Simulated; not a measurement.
Consider the substitution at a C–N bond: `NC[SiH2]S` + HCl → `S[SiH2]CCl` + NH₃.

Isolated molecules relaxed with PBE0-D4/def2-TZVP; ΔE leaves out vibrations. CBS: MP2 limit from def2 TZ/QZ plus the TZ coupled-cluster correction, frozen cores. This one scheme is used for every species. DFT in def2-TZVPP. B3LYP here is the variant with VWN-RPA as its local correlation; programs differ in this. Each species was taken in one conformer, which may not be the lowest.

`NC[SiH2]S`:

Cartesian coordinates in Å:
```
N 0.904 -1.146 1.089
C 0.805 -0.099 0.079
Si -0.969 -0.039 -0.540
S -1.306 1.597 -1.883
H 1.863 -1.302 1.371
H 0.383 -0.899 1.921
H 1.430 -0.368 -0.779
H 1.136 0.901 0.400
H -1.878 0.055 0.637
H -1.305 -1.246 -1.332
H -1.064 2.547 -0.964
```

HCl:

Cartesian coordinates in Å:
```
Cl 0.129 -0.539 0.320
H -0.129 0.539 -0.320
```

`S[SiH2]CCl`:

Cartesian coordinates in Å:
```
S -0.772 -1.724 1.360
Si 0.584 -0.439 0.317
C -0.331 0.683 -0.884
Cl 0.878 1.700 -1.719
H -1.284 -0.744 2.124
H 1.477 -1.344 -0.441
H 1.353 0.405 1.262
H -1.033 1.347 -0.379
H -0.872 0.114 -1.639
```

NH₃:

Z-matrix (Å, degrees):
```
N
H 1 1.013
H 1 1.013 2 107.1
H 1 1.013 2 107.1 3 -114.5
```

| level | ΔE (kJ/mol) | difference from CCSD(T)/CBS |
| --- | --- | --- |
| r2SCAN-D4 | -22.8 | 0.0 |
| ωB97M-V | -20.6 | 2.2 |
| PBE | -21.9 | 0.9 |
| r2SCAN | -23.0 | -0.2 |
| B3LYP | -21.2 | 1.6 |
| SCS-MP2/def2-TZVPP | -21.2 | 1.6 |
| HF/def2-QZVPP | -18.6 | 4.2 |
| MP2/def2-QZVPP | -24.4 | -1.6 |
| SCS-MP2/def2-QZVPP | -23.3 | -0.5 |
| CCSD/CBS(def2) | -21.3 | 1.5 |
| CCSD(T)/CBS | -22.8 | 0 |

Largest T1 diagnostic among the species: 0.010.

CCSD(T)/CBS has its own doubt, a few kJ/mol and more with outer-core shells, so smaller differences from it don't rank the levels.

Wall times of runs on species here (2 to 11 atoms): B97M-V/def2-TZVPP single point (3 runs), 0.7 to 7.5 s each on 2 threads; CCSD(T)/def2-QZVPP single point (2 runs), 0.95 to 10 s each on 2 threads; PBE0-D4/def2-TZVP vibrational analysis (3 runs), 1.5 s to 2.1 min each on 2 threads; CCSD(T)/def2-TZVPP single point (4 runs), 0.25 to 89 s each on 2 to 4 threads. They ran on various AMD EPYC, Arm Neoverse and Intel Xeon processors (where recorded). Some hosts were shared, so the times are rough. The program was a development build.
